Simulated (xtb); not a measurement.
C$_{5}$H$_{13}$O$_{2}$Si, doublet, at a GFN2-xTB geometry. Base run: GFN0-xTB (xtb).

The xtb input:
```
$ xtb mol.xyz --gfn 0 --uhf 1 --json

# file mol.xyz
21

C     -0.53608428     1.59741379    -1.87181813
Si    -0.11736644     0.93842841    -0.19522785
O     -1.02666715    -0.32203766     0.28778781
C     -2.41092301    -0.38594724     0.47464053
C     -2.77010341    -1.68109296     1.18858523
O      1.39656078     0.40061828    -0.35698788
C      2.18225323    -0.31463439     0.55532344
C      3.41189024    -0.86119726    -0.15467503
H     -1.55459834     1.74297786    -2.18475740
H      0.20253785     1.99901246    -2.53971618
H     -0.21631307     1.97910820     0.84676853
H     -2.74746741     0.47723964     1.06235511
H     -2.90876859    -0.34147202    -0.50223419
H     -2.43112153    -2.53190431     0.60340964
H     -2.28593384    -1.71538195     2.16122715
H     -3.84634796    -1.74637247     1.32358646
H      1.59647846    -1.13416246     0.98600211
H      2.48284490     0.35561608     1.37104260
H      3.98671879    -0.04329834    -0.58115987
H      3.10858626    -1.52598692    -0.95896810
H      4.03516911    -1.40927045     0.54689807
```

The base run was repeated with changes; each row names its change, and settings that it needs were set with it.

```
change        ΔE vs base (kJ/mol)
------------  -------------------
base                         0.00
acc = 0.0001                 0.00
acc = 30                     0.00
```
